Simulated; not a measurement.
Atomisation energy: 11 cases among silicon compounds with O, N or halogens, in kcal/mol. Geometries: B3LYP-D3(BJ)/def2-TZVP minima from the program, one conformer each, not searched for the lowest. Correlated levels leave the core frozen unless marked. Open shells are spin-unrestricted. Spin-orbit coupling is left out. No relativistic terms. Atomisation energies are electronic, to ground-state atoms; the column to compare with has the core term from cc-pwCVTZ added, other frozen-core levels have none. The column to compare with is coupled cluster with the program, a level with limits of its own, on species with small T1 and stable references: CCSD(T)/CBS(cc-pV(T+d)Z,cc-pV(Q+d)Z). Basis-set limits of correlation are two-point, X^-3; Hartree-Fock from the larger set.

The cases are all of a share (11 cases) of this class's members that had been run, up to Cl and in the lowest spin state found, with this coupled-cluster level, T1 under 0.025 (0.045 for open shells), stable and nearly pure references and no caution of the program. Left out: atoms, ions and triplets as subjects, saddle points, species that the lists mark as multireference, runs with a caution of the program, species with a measured enthalpy of formation or without the core term. The levels beside PBE were drawn at random too.

| species (SMILES) | coupled cluster | difference of PBE/def2-TZVPD | difference of PBE-D3(BJ)/def2-TZVPD (unnamed code + dftd3) | difference of r2SCAN/def2-TZVPD | difference of RPA@PBE/cc-pV(Q+d)Z | difference of RI-MP2/CBS(aug-cc-pV(T+d)Z,aug-cc-pV(Q+d)Z) |
|---|---|---|---|---|---|---|
| C[SiH](C)N[SiH3] | 1356.9 | -11.8 | -3.0 | -10.8 | -64.6 | 0.8 |
| C=CCN(C)[SiH3] | 1538.1 | 11.3 | 20.6 | -8.7 | -79.4 | 8.8 |
| CC[Si](Cl)(Cl)Cl | 978.4 | -0.7 | 7.9 | -2.6 | -70.6 | 18.3 |
| ClC1(Cl)C[SiH2]C1 [3,3-dichlorosiletane] | 1038.8 | 11.3 | 20.3 | -1.0 | -71.3 | 18.7 |
| C=C(Cl)[SiH2]O[SiH3] | 1134.7 | -6.3 | 2.0 | -7.0 | -69.6 | 15.7 |
| CCCO[SiH2]Cl [chloro(propoxy)silane] | 1360.9 | 1.7 | 9.4 | -6.6 | -77.5 | 14.1 |
| OCCC[SiH2]O | 1456.9 | 4.0 | 12.1 | -9.9 | -80.0 | 16.9 |
| CO[SiH2]CCO | 1443.8 | 6.2 | 13.5 | -8.1 | -78.8 | 15.9 |
| CN(C)[Si](Cl)(Cl)Cl | 1151.3 | 4.7 | 15.1 | -6.2 | -78.4 | 22.4 |
| CO[Si](Cl)(Cl)OC [dichloro(dimethoxy)silane] | 1214.8 | 2.4 | 10.6 | -6.1 | -82.1 | 27.8 |
| C[Si](C)(O)O [dihydroxy(dimethyl)silane] | 1224.9 | -3.4 | 2.6 | -9.4 | -68.6 | 16.3 |

| level | mean signed difference | median signed difference | mean absolute difference |
|---|---|---|---|
| PBE/def2-TZVPD | 1.76 | 2.40 | 5.80 |
| PBE-D3(BJ)/def2-TZVPD (unnamed code + dftd3) | 10.10 | 10.60 | 10.65 |
| r2SCAN/def2-TZVPD | -6.95 | -7.00 | 6.95 |
| RPA@PBE/cc-pV(Q+d)Z | -74.63 | -77.50 | 74.63 |
| RI-MP2/CBS(aug-cc-pV(T+d)Z,aug-cc-pV(Q+d)Z) | 15.97 | 16.30 | 15.97 |

PBE lies above in 7 of 11 cases and within 1 kcal/mol in 1; its mean signed difference is 1.76, the median 2.40, the mean absolute difference 5.80, and the range -11.8 to 11.3 kcal/mol.
